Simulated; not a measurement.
Species: Es0.75+. Configuration: [Hg] 5f(up 5.5, down 5.5) 7s2 6p(up 3, down 2.25) (fractional occupations, a model configuration).

Method: scalar-relativistic Kohn-Sham, PBE, spin-polarised, spherical densities, finite nucleus; Fermi nuclear charge, rms radius 5.85 fm (estimated from 0.836 A^(1/3) + 0.57 fm); computed with a radial shooting solver on a logarithmic mesh with Libxc functionals.

Energy parts (eV):
part                       energy
total                  -919574.69
kinetic                1117455.70
electron-nucleus      -2360382.25
Hartree                 338039.76
exchange-correlation    -14687.91

Orbitals (lengths in bohr, moments of r in powers of bohr; <r^-3> diverges for s and p1/2):
| orbital | occ. | eigenvalue (eV) | <r^-3> | <r^4> | <r> |
|---|---|---|---|---|---|
| 1s up | 1 | -138995.6 | - | 1.312e-07 | 0.01220 |
| 1s down | 1 | -138995.6 | - | 1.312e-07 | 0.01220 |
| 2s up | 1 | -26756.08 | - | 0.00001728 | 0.05115 |
| 2s down | 1 | -26756.06 | - | 0.00001728 | 0.05115 |
| 2p up | 3 | -21611.11 | 65330 | 0.00001707 | 0.04873 |
| 2p down | 3 | -21611.08 | 65330 | 0.00001707 | 0.04873 |
| 3s up | 1 | -6916.307 | - | 0.0006077 | 0.1322 |
| 3s down | 1 | -6916.291 | - | 0.0006077 | 0.1322 |
| 3p up | 3 | -5511.724 | 16320 | 0.0007702 | 0.1382 |
| 3p down | 3 | -5511.706 | 16320 | 0.0007702 | 0.1382 |
| 3d up | 5 | -4426.652 | 1686 | 0.0006015 | 0.1262 |
| 3d down | 5 | -4426.633 | 1686 | 0.0006015 | 0.1262 |
| 4s up | 1 | -1840.191 | - | 0.01183 | 0.2841 |
| 4s down | 1 | -1840.160 | - | 0.01183 | 0.2841 |
| 4p up | 3 | -1382.694 | 4459 | 0.01709 | 0.3093 |
| 4p down | 3 | -1382.661 | 4459 | 0.01709 | 0.3093 |
| 4d up | 5 | -969.3804 | 426.0 | 0.02103 | 0.3197 |
| 4d down | 5 | -969.3450 | 426.0 | 0.02103 | 0.3197 |
| 4f up | 7 | -548.7034 | 97.99 | 0.02163 | 0.3100 |
| 4f down | 7 | -548.6696 | 97.99 | 0.02163 | 0.3100 |
| 5s up | 1 | -426.4191 | - | 0.1946 | 0.5780 |
| 5s down | 1 | -426.3520 | - | 0.1946 | 0.5781 |
| 5p up | 3 | -280.2669 | 1140 | 0.3298 | 0.6551 |
| 5p down | 3 | -280.2103 | 1140 | 0.3295 | 0.6550 |
| 5d up | 5 | -139.6769 | 91.08 | 0.6414 | 0.7582 |
| 5d down | 5 | -139.5922 | 91.15 | 0.6393 | 0.7578 |
| 6s up | 1 | -66.2261 | - | 4.739 | 1.274 |
| 6s down | 1 | -65.7609 | - | 4.729 | 1.272 |
| 6p up | 3 | -32.4759 | 171.2 | 12.98 | 1.610 |
| 6p down | 2.25 | -31.9427 | 171.1 | 13.13 | 1.613 |
| 5f up | 5.5 | -12.6935 | 10.59 | 5.781 | 1.135 |
| 5f down | 5.5 | -12.4123 | 10.67 | 5.776 | 1.132 |
| 7s up | 1 | -9.0842 | - | 269.8 | 3.450 |
| 7s down | 1 | -8.9822 | - | 277.1 | 3.473 |

The highest occupied level is 7s down at -8.982 eV. Summed over all electrons, <r^2> = 77.52 bohr^2, which gives a Langevin (diamagnetic) susceptibility term of -61.4 x 10^-6 cm^3/mol. The density falls to 0.001 e/bohr^3 at r = 4.78 bohr. The spin density at the nucleus is -4.34 e/bohr^3 (1s -1.98, 2s 0.74, 3s 0.93, 4s 0.24, 5s 1.83, 6s -14.47, 7s 8.37). The electron density at the nucleus is 1.256e+07 e/bohr^3 (large components only).

The calculation behind this took 0.35 s of wall time on one thread (processor not recorded).
